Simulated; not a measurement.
Species: Hs+. Configuration: [Rn] 5f14 6d5 7s1 7p1 (not the ground configuration).

Method: scalar-relativistic Kohn-Sham, r2SCAN, spin-polarised, spherical densities, finite nucleus; open shells are filled with parallel spins first (spin-orbit coupling, left out, can overturn this in heavy ions); meta-GGA in the generalised Kohn-Sham scheme; Fermi nuclear charge, rms radius 5.97 fm (estimated from 0.836 A^(1/3) + 0.57 fm); computed with a radial shooting solver on a logarithmic mesh with Libxc functionals.

Energy parts (eV):
total: -1157303.88
kinetic: 1486502.99
electron-nucleus: -3042637.02
Hartree: 416135.04
exchange-correlation: -17304.90

Orbitals (lengths in bohr, moments of r in powers of bohr; <r^-3> diverges for s and p1/2; r(max) is where P^2 peaks):
\begin{tabular}{lrrrrr}
orbital & occ. & eigenvalue (eV) & <r^-3> & r(max) & <r^2> \\ \hline
1s up & 1 & -174312.8 & - & 0.005801 & 0.0001598 \\
1s down & 1 & -174312.8 & - & 0.005801 & 0.0001598 \\
2s up & 1 & -34907.47 & - & 0.03681 & 0.002333 \\
2s down & 1 & -34907.24 & - & 0.03681 & 0.002333 \\
2p up & 3 & -26894.90 & 97510 & 0.03346 & 0.002341 \\
2p down & 3 & -26894.70 & 97510 & 0.03346 & 0.002341 \\
3s up & 1 & -9281.411 & - & 0.1059 & 0.01509 \\
3s down & 1 & -9281.377 & - & 0.1059 & 0.01509 \\
3p up & 3 & -7126.166 & 25300 & 0.1132 & 0.01763 \\
3p down & 3 & -7126.127 & 25300 & 0.1132 & 0.01763 \\
3d up & 5 & -5709.631 & 2336 & 0.09364 & 0.01499 \\
3d down & 5 & -5709.501 & 2336 & 0.09364 & 0.01499 \\
4s up & 1 & -2608.091 & - & 0.2348 & 0.06765 \\
4s down & 1 & -2607.933 & - & 0.2348 & 0.06765 \\
4p up & 3 & -1908.103 & 7230 & 0.2595 & 0.08376 \\
4p down & 3 & -1907.988 & 7229 & 0.2595 & 0.08376 \\
4d up & 5 & -1366.035 & 626.9 & 0.2621 & 0.09045 \\
4d down & 5 & -1365.877 & 626.8 & 0.2621 & 0.09044 \\
4f up & 7 & -848.0855 & 146.3 & 0.2222 & 0.08292 \\
4f down & 7 & -847.9227 & 146.3 & 0.2223 & 0.08290 \\
5s up & 1 & -656.2827 & - & 0.4718 & 0.2673 \\
5s down & 1 & -655.8112 & - & 0.4718 & 0.2674 \\
5p up & 3 & -427.8701 & 1971 & 0.5351 & 0.3528 \\
5p down & 3 & -427.4936 & 1969 & 0.5352 & 0.3530 \\
5d up & 5 & -234.0135 & 149.2 & 0.5902 & 0.4602 \\
5d down & 5 & -233.6859 & 149.1 & 0.5904 & 0.4598 \\
6s up & 1 & -118.6536 & - & 0.9572 & 1.191 \\
6s down & 1 & -117.2473 & - & 0.9538 & 1.166 \\
6p up & 3 & -61.2664 & 345.2 & 1.165 & 1.899 \\
6p down & 3 & -58.0580 & 367.3 & 1.153 & 1.813 \\
5f up & 7 & -55.6786 & 23.30 & 0.6687 & 0.7608 \\
5f down & 7 & -54.9356 & 23.60 & 0.6681 & 0.7423 \\
7s up & 1 & -18.8284 & - & 2.247 & 7.157 \\
6d up & 5 & -17.6118 & 13.90 & 1.570 & 4.228 \\
6d down & 0 & -12.2056 & 15.19 & 1.519 & 4.215 \\
7p up & 1 & -8.7741 & 40.87 & 3.074 & 13.97 \\
\end{tabular}

The highest occupied level is 7p up at -8.774 eV. The configuration is held as typed, so some empty levels lie below it. Summed over all electrons, <r^2> = 76.54 bohr^2, which gives a Langevin (diamagnetic) susceptibility term of -60.6 x 10^-6 cm^3/mol. The spin density at the nucleus is 1101 e/bohr^3 (1s 4, 2s -14, 3s 11, 4s 19, 5s 4, 6s -230, 7s 1307).

Timing: the calculation behind this took 0.39 s (wall time) on one thread (processor not recorded).
